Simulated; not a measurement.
Gas-phase electronic energies from the program, PBE0-D4/def2-TZVP geometries. CCSD(T)/CBS adds triple-zeta CCSD(T) − MP2 to the extrapolated MP2 energy (def2 sets, frozen cores). This one scheme is used for every species. DFT in def2-TZVPP. B3LYP here is the variant with VWN-RPA as its local correlation; programs differ in this. For Se outer-core shells are correlated without core-valence functions, which leaves a few kJ/mol of doubt a bond. Scalar relativity is left out up to krypton. One conformer a species, not always the lowest.

Reaction (ligand exchange at the Se–C bond): `C=CC(=[Se])[SeH]` + PH₃ → `P[SeH]` + `C=CC=[Se]`

Problem. Is it downhill or uphill in electronic energy at CCSD(T)/CBS, and by how much? (Best estimate.)

Solution. The program gave: Downhill: ΔE = -0.34 eV.

Problem. What do these levels give: BLYP-D4, B3LYP-D4, BLYP, r2SCAN0, HF/def2-QZVPP, HF/CBS(def2)? (Estimate.)

Solution. Computed: BLYP-D4 -0.24, B3LYP-D4 -0.30, BLYP -0.34, r2SCAN0 -0.34, HF/def2-QZVPP -0.56, HF/CBS(def2) -0.56 eV.

Largest T1 diagnostic among the species: 0.018.

The D4 term adds +0.08 eV with B3LYP and +0.04 eV with PBE0; it sums over pairs of atoms, weighted by their polarisabilities, and B3LYP, whose exchange is more repulsive, gets the larger term. From BLYP to BHLYP (50 % exact exchange), in def2-TZVPP and without D4, ΔE moves by −0.11 eV. Leaving LDA and LC-ωPBE aside and taking each functional with its dispersion term where it has one, the values, not all of them listed here, spread over 0.15 eV, from BHLYP-D4 to revPBE-D4. LDA lies +0.13 eV from PBE without D4.

Wall-clock times of runs on species here (4 to 9 atoms): BLYP-D4/def2-TZVPP single point (4 runs), 0.6 to 2.7 s each on 2 to 4 threads; BHLYP-D4/def2-TZVPP single point (4 runs), 0.65 to 5.5 s each on 2 to 4 threads; CCSD(T)/def2-QZVPP single point, 10 s on 2 threads; PBE0-D4/def2-TZVP vibrational analysis (4 runs), 8.5 s to 3.8 min each on 2 to 4 threads. They ran on Intel Xeon 6975P-C or Intel Xeon Platinum 8259CL (where recorded). Some hosts were shared with other jobs. The program was a development build.
